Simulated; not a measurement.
Species: CH₃BO, charge 0, singlet. CH3BO (SMILES B.[O+]#[C-]).
B3LYP-D3(BJ)/def2-TZVP minimum from the program:
```
B
H 1 1.2065
H 1 1.2065 2 113.74
H 1 1.2065 2 113.74 3 132.37
C 1 1.5197 2 104.76 3 -113.81
O 5 1.1287 2 147.44 1 180.00
```
Charge 0, spin multiplicity 1.

Total energies in hartree. Radicals and triplets start from unrestricted determinants; spin-orbit coupling is neglected. Correlated methods leave the cores frozen. No relativity. Where a partner has so few electrons that a lower coupled-cluster level is exact, that level stands in.

| species | HF/cc-pVTZ | CCSD(T)/cc-pVTZ | HF/cc-pVQZ | CCSD(T)/cc-pVQZ | CCSDT(Q)/cc-pVTZ |
|---|---|---|---|---|---|
| 1: CH3BO (SMILES B.[O+]#[C-]) | -139.19173 | -139.73172 | -139.20205 | -139.77245 | -139.73373 |
| 2: B (doublet) | -24.53207 | -24.59810 | -24.53297 | -24.60084 | -24.59852 |
| 3: H (doublet) | -0.49981 | -0.49981 | -0.49995 | -0.49995 | -0.49981 |
| 4: O (triplet) | -74.81176 | -74.97396 | -74.81729 | -74.99357 | -74.97430 |
| 5: C (triplet) | -37.69157 | -37.78076 | -37.69331 | -37.78654 | -37.78126 |

Problem. Work out the atomisation energy (electronic, to ground-state atoms) in kJ/mol: take Hartree-Fock from cc-pVQZ, extrapolate the CCSD(T) correlation energy as X^-3 (X = 3, 4), and add CCSDT(Q) - CCSD(T) in cc-pVTZ. 1 hartree = 2625.5 kJ/mol.

Solution. 
Species 1: correlation (64·(-0.57040) - 27·(-0.53999))/37 = -0.59259; step -0.00201; E1 = -139.20205 + (-0.59259) + (-0.00201) = -139.79665
Species 2: correlation (64·(-0.06787) - 27·(-0.06603))/37 = -0.06921; step -0.00042; E2 = -24.53297 + (-0.06921) + (-0.00042) = -24.60260
Species 3: correlation (64·(0.00000) - 27·(0.00000))/37 = 0.00000; step +0.00000; E3 = -0.49995 + (0.00000) + (+0.00000) = -0.49995
Species 4: correlation (64·(-0.17628) - 27·(-0.16220))/37 = -0.18655; step -0.00034; E4 = -74.81729 + (-0.18655) + (-0.00034) = -75.00418
Species 5: correlation (64·(-0.09323) - 27·(-0.08919))/37 = -0.09618; step -0.00050; E5 = -37.69331 + (-0.09618) + (-0.00050) = -37.78999
-1·E1 +1·E2 +3·E3 +1·E4 +1·E5 = 0.90003 hartree = 2363.0 kJ/mol.
